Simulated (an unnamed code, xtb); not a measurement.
One start relaxed at several levels (xtb for GFN2-xTB, else the unnamed code in def2-TZVP; the unnamed code runs unrestricted): [diboron tetrachloride]+ (intended: bonds Cl1–B2, B2–Cl3, B2–B4, B4–Cl5, B4–Cl6), torsions set: Cl1-B2-B4-Cl5 = 180 deg.

```xyz
6

Cl     1.6142    -1.1006     1.1803
B      0.0917    -0.6854     0.4967
Cl    -1.2293    -1.7232     0.8655
B     -0.0950     0.6871    -0.4985
Cl    -1.6159     1.1024    -1.1816
Cl     1.2343     1.7196    -0.8626
```
Charge +1, spin multiplicity 2.

The start has about D2h symmetry, which a relaxation tends to keep; saddle points are then followed down their imaginary modes, and whether a run stops on one can hang on numerical noise. Bonds are judged by distance (1.2 times the sum of covalent radii, 1.32 for bridging hydrogen, 1.5 where pieces are held stiffly; atoms across a flat four-ring of two O, N, S or halogen bridges, and doubly bridged s-block atoms, are not joined).

The multiplicity alone is fixed; the levels may sit in different spatial states.

```json
[
 {"level": "GFN2-xTB", "first stationary point": "first-order saddle, 26i cm⁻¹", "lowering from it (kcal/mol)": "2.2", "final structure": "same bonds", "point group": "D2d", "B–B bonds (Å)": "1.867", "B–Cl bonds (Å)": "1.671", "lowest mode (cm⁻¹)": "24", "rough cost (core-s, shared machine)": "-"},
 {"level": "PBE", "first stationary point": "minimum", "lowering from it (kcal/mol)": "0.0", "final structure": "same bonds", "point group": "D2d", "B–B bonds (Å)": "1.846", "B–Cl bonds (Å)": "1.696", "lowest mode (cm⁻¹)": "48", "rough cost (core-s, shared machine)": "300"},
 {"level": "PBE0", "first stationary point": "minimum", "lowering from it (kcal/mol)": "0.0", "final structure": "same bonds", "point group": "D2d", "B–B bonds (Å)": "?", "B–Cl bonds (Å)": "?", "lowest mode (cm⁻¹)": "47", "rough cost (core-s, shared machine)": "500"}
]
```

**Question.** Estimate the withheld PBE0 entries.

**Answer.** 
- PBE0, B–B bonds (Å): 1.878
- PBE0, B–Cl bonds (Å): 1.680

GFN2-xTB: This xTB method has no spin polarisation; the multiplicity only sets the occupations.
PBE, PBE0: At the end point <S²> = 0.75.
